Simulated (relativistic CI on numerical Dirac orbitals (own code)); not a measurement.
## Radial parameters of Bh LVI

Method of calculation: Dirac-Coulomb-Breit CI, orbitals from a KLI potential per configuration, QED by a radiative potential, unscaled Slater integrals (own radial code, finite nucleus).

Slater integrals F^k, G^k are unscaled and averaged over j, outside the closed core [Ar] 3d10 4p6 4d10; ζ comes from projecting the Hamiltonian with its Breit term on Σ l·s of the shell.

- 4s2.4f6: F^2(4f,4f) = 436040, F^4(4f,4f) = 286250, F^6(4f,4f) = 210010, ζ(4f) = 76385 cm⁻¹; <r>(4f) = 0.2445, <r^2>(4f) = 0.0678 (bohr units).
- 4s2.4f5.5s: F^2(4f,4f) = 438370, F^4(4f,4f) = 287860, F^6(4f,4f) = 211230, ζ(4f) = 77341, G^3(4f,5s) = 59547 cm⁻¹; <r>(4f) = 0.2434, <r^2>(4f) = 0.06717, <r>(5s) = 0.4271, <r^2>(5s) = 0.2041 (bohr units).
- 4s2.4f5.5p: F^2(4f,4f) = 438590, F^4(4f,4f) = 288030, F^6(4f,4f) = 211350, ζ(4f) = 77451, F^2(4f,5p) = 179450, G^2(4f,5p) = 50569, G^4(4f,5p) = 49312, ζ(5p) = 1.325e+06 cm⁻¹; <r>(4f) = 0.2433, <r^2>(4f) = 0.06711, <r>(5p) = 0.4589, <r^2>(5p) = 0.237 (bohr units).

Averages of the first 5 configurations, taken without configuration mixing, which lowers the lowest level and can move excited configurations by several eV; other configurations of the list can lie among them:

```tsv
Configuration	Parity	States	Average energy above the lowest level (eV)
4s2.4f6	even	3003	130.2
4s2.4f5.5s	odd	4004	697.8
4s2.4f5.5p	even	12012	966.1
4s.4f7	odd	6864	1862.9
4s2.4f5.6s	odd	4004	1680.3
```

Run time: the calculation behind this took 1.8 s of wall time on one thread (processor not recorded).
